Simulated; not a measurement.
Values are calculated unless marked as measured or tabulated.
Charge is removed step by step from the 6d up level of Db2+, starting from [Rn] 5f14 6d(up 2, down 0) 7s1. Code: a radial shooting solver on a logarithmic mesh with Libxc functionals. Model: scalar-relativistic Kohn-Sham, SCAN, spin-polarised, spherical densities, finite nucleus; open shells are filled with parallel spins first (spin-orbit coupling, left out, can overturn this in heavy ions); meta-GGA in the generalised Kohn-Sham scheme; Fermi nuclear charge, rms radius 5.96 fm (estimated from 0.836 A^(1/3) + 0.57 fm).

removed (e) = 0: E - E(0) (eV) 0.000; eigenvalue (eV) -19.871; E minus straight line (eV) 0.000
removed (e) = 0.1: E - E(0) (eV) 2.034; eigenvalue (eV) -20.835; E minus straight line (eV) -0.446
removed (e) = 0.2: E - E(0) (eV) 4.166; eigenvalue (eV) -21.808; E minus straight line (eV) -0.794
removed (e) = 0.3: E - E(0) (eV) 6.394; eigenvalue (eV) -22.789; E minus straight line (eV) -1.046
removed (e) = 0.4: E - E(0) (eV) 8.721; eigenvalue (eV) -23.780; E minus straight line (eV) -1.199
removed (e) = 0.5: E - E(0) (eV) 11.148; eigenvalue (eV) -24.779; E minus straight line (eV) -1.252
removed (e) = 0.6: E - E(0) (eV) 13.675; eigenvalue (eV) -25.785; E minus straight line (eV) -1.205
removed (e) = 0.7: E - E(0) (eV) 16.303; eigenvalue (eV) -26.800; E minus straight line (eV) -1.057
removed (e) = 0.8: E - E(0) (eV) 19.033; eigenvalue (eV) -27.821; E minus straight line (eV) -0.807
removed (e) = 0.9: E - E(0) (eV) 21.866; eigenvalue (eV) -28.850; E minus straight line (eV) -0.455
removed (e) = 1: E - E(0) (eV) 24.800; eigenvalue (eV) -29.885; E minus straight line (eV) 0.000

Removing the whole electron costs 24.800 eV by Delta-SCF, against 19.871 eV from minus the eigenvalue at the starting occupation. Slater's transition state (half an electron removed) gives 24.779 eV. Integrating minus the eigenvalue over the occupation (Janak's theorem) gives 24.812 eV. In this scalar-relativistic scheme the density is built from large components alone, so the theorem holds only approximately. The mean slope of the eigenvalue, de/dn, is 10.0 eV per electron.

Cost: 11 timed runs behind this took 0.43 s of wall time each, on one thread (processor not recorded).
